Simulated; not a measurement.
The gradient vanishes at this geometry of AlH4 (point group D4h).

```xyz
5

Al     0.0000     0.0000     0.0000
H      1.6555     0.0000     0.0000
H      0.0000     1.6555     0.0000
H     -1.6555     0.0000     0.0000
H      0.0000    -1.6555     0.0000
```
Charge 0, spin multiplicity 2.

Q: A frequency calculation with PBE-D3(BJ)/def2-TZVP, unrestricted as run follows. What does it show?

A: Saddle of order 3, 577i, 170i, 170i cm⁻¹. Harmonic wavenumbers (cm⁻¹): 577i, 170i, 170i, 610, 848, 1383, 1611, 1611, 1663. The lowest imaginary mode moves mainly H2, H3, H4, H5. Stepping along it and relaxing lowers the energy by 0.334 eV: the bonds are kept, in a shape that is four-coordinate with largest angles of 137° and 137° (that point against this one: sorted bond angles differing by up to 43°), and the point group is then D2d (saddle of order 2, 344i, 344i cm⁻¹). Further pushes lead 0.84 eV lower still, to a minimum (lost two Al–H; formed H–H (bonds: 2 Al–H, 1 H–H); an H2 unit (H–H 0.78 Å) sits side-on at the Al of AlH2; Cs). The finite-difference Hessian keeps the D3 coordination weights fixed. At the final point <S²> = 0.75.
